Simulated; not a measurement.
`C[Si](F)(Cl)Br` → `FBr` + `C[Si]Cl` at 298.15 K and 1 bar (silylene formation by 1,1-elimination).

Computed with an electronic-structure code on PBE0-D4/def2-TZVP structures; ΔE is electronic, products minus reactants. CCSD(T)/CBS adds triple-zeta CCSD(T) − MP2 to the extrapolated MP2 energy (def2 sets, frozen cores). For Br outer-core shells are correlated without core-valence functions, which leaves a few kJ/mol of doubt a bond. Scalar relativity is left out up to krypton.

```csv
species,CCSD(T)/CBS energy (Eh),H − E (kJ/mol),S (J/(mol·K))
`C[Si](F)(Cl)Br`,-3462.01883,134.5,359.4
`FBr`,-2673.03720,13.2,228.6
`C[Si]Cl`,-788.72093,111.6,297.8
```

H − E and S are ideal-gas, rigid-rotor, harmonic terms from PBE0-D4/def2-TZVP, for one conformer and one mirror image of each species. 1 Eh = 2625.50 kJ/mol, R = 8.31446 J/(mol·K).

Problem. By hand: ΔE, ΔH, ΔS and ΔG.

Solution. ΔE = (-2673.03720) + (-788.72093) − (-3462.01883) = 0.26070 Eh = 684.5 kJ/mol. Δ(H − E) = 13.2 + 111.6 − 134.5 = -9.7, so ΔH = 674.8 kJ/mol. ΔS = 228.6 + 297.8 − 359.4 = 167.0 J/(mol·K). ΔG = 674.8 − 298.15 × (167.0)/1000 = 625.0 kJ/mol.

Problem. By hand: the equilibrium constant, and the temperature at which ΔG would vanish if ΔH and ΔS stayed fixed.

Solution. log₁₀ K = −ΔG/(RT ln 10) = -109.5. ΔG = 0 at ΔH/ΔS = 4041 K, far beyond where these terms or the molecules hold.

The number of gas molecules changes by +1, which sets the sign of ΔS. A doubt of 5 kJ/mol in ΔE shifts log₁₀ K by 0.9 here. Other conformers and mirror images would add mixing entropy, several J/(mol·K) or more a flexible species. These are equilibria of isolated gas molecules and say nothing of rates. Largest T1 diagnostic: 0.012 (customary marks: 0.02 for closed shells, 0.045 for open ones).

Wall times of runs on species here (2 to 8 atoms): PBE0-D4/def2-TZVP relaxation (3 runs), 2.9 to 30 s each; PBE0-D4/def2-TZVP vibrational analysis (3 runs), 7 s to 2.5 min each. They ran on 2 to 4 threads of AMD EPYC 7R13 (where recorded). Some hosts were shared, so the times are rough. The program was a development build.
